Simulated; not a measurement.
(MeMg-mu-H)2 (C2H8Mg2). Charge 0, multiplicity 1. Geometry r2SCAN-D4/def2-SVP; atoms count from 1.

Cartesian coordinates in Å:
```
C -1.197 -0.740 -3.201
C 1.193 0.732 3.204
Mg -0.476 -0.274 -1.293
Mg 0.484 0.317 1.280
H 1.104 -0.540 -0.288
H -1.092 0.592 0.271
H -0.423 -0.640 -3.982
H -2.041 -0.096 -3.506
H -1.563 -1.781 -3.263
H 0.595 1.503 3.722
H 1.177 -0.163 3.853
H 2.238 1.089 3.202
```

Q: Estimate the Mulliken populations from the PBE0/def2-TZVP orbitals of the program.

A: 
```csv
atom,charge (e)
C1,-0.85
C2,-0.85
Mg3,0.67
Mg4,0.67
H5,-0.25
H6,-0.25
H7,0.14
H8,0.14
H9,0.14
H10,0.14
H11,0.14
H12,0.14
```
Mulliken values depend strongly on the basis.

Q: And the Mayer bond orders between heavy atoms (over 0.3)?

A: C1–Mg3 0.79 (2.09 Å); C2–Mg4 0.79 (2.09 Å).
